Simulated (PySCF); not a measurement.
## A computed series [M(OCH3)2]+

Computed with PySCF 2.14.0, PBE0, def2-SVP on the ligands, density fitting, scalar-relativistic core potentials, no spin-orbit coupling, vacuum. Each member is relaxed from one template within its symmetry. Distances are means of the shortest metal–ligand contacts, charges and spins Mulliken's; removal energies are rigid, with the ligand's formal charge and no counterpoise, so too large; for an anion taken off a cation in vacuum most of it is the attraction of opposite charges, and multiply charged cations can part far more cheaply with an electron moved from ligand to metal. lcecp potentials hold a fixed number of 4f electrons in the core, out of states, spins and gaps.

```
metal      basis on the metal     point group  M–OCH3 (Å)  charge on M (e)  removal of one OCH3 (eV)  strongest infrared band, degenerate modes summed (cm⁻¹)    unstable modes (below −25 cm⁻¹)
   La     def2-SVP with ECP46             C2v       2.090             1.41                     15.46                                                     1159  0 (lowest -21 cm⁻¹, within noise)
   Nd  lcecp-1-SVP with ECP49             C2v       2.009             1.39                     15.96                                                        –                           2 (soft)
   Dy  lcecp-1-SVP with ECP55              C2       1.955             1.40                     16.39                                                        –                           2 (soft)
   Tm  lcecp-1-SVP with ECP58              C2       1.926             1.40                     16.66                                                        –                           2 (soft)
   Tl     def2-SVP with ECP60  Cs, nearly C2v       2.010             1.10                     17.65                                                        –                           1 (soft)
```

Task: A further member has point group C2v, M–OCH3 (Å) 1.987, charge on M (e) 1.41, removal of one OCH3 (eV) 16.13, unstable modes (below −25 cm⁻¹) 2 (soft). Which metal is it?

Result: Eu, lcecp-1-SVP with ECP52. Other answers can fit too; this one was computed.

From Nd to Tm the M–OCH3 distance shrinks by 0.08 Å, the lanthanide contraction, and the energy to remove one OCH3 rises by 0.70 eV.

Members with unstable modes aren't minima as they stand: saddle points kept by symmetry or, where the modes are soft, flat surfaces and noise. Moved off a saddle point of the template and relaxed again: Dy, Tm, Tl. One start shape was tried for each, so a minimum needn't be the lowest isomer.

Cost: 24 timed runs behind this (inputs of 11 atoms) took 0.8 s to 2.7 min of wall time each (median 25 s), on 2 threads of various Arm Neoverse and Intel Xeon processors. The hosts were shared, so the times are rough.
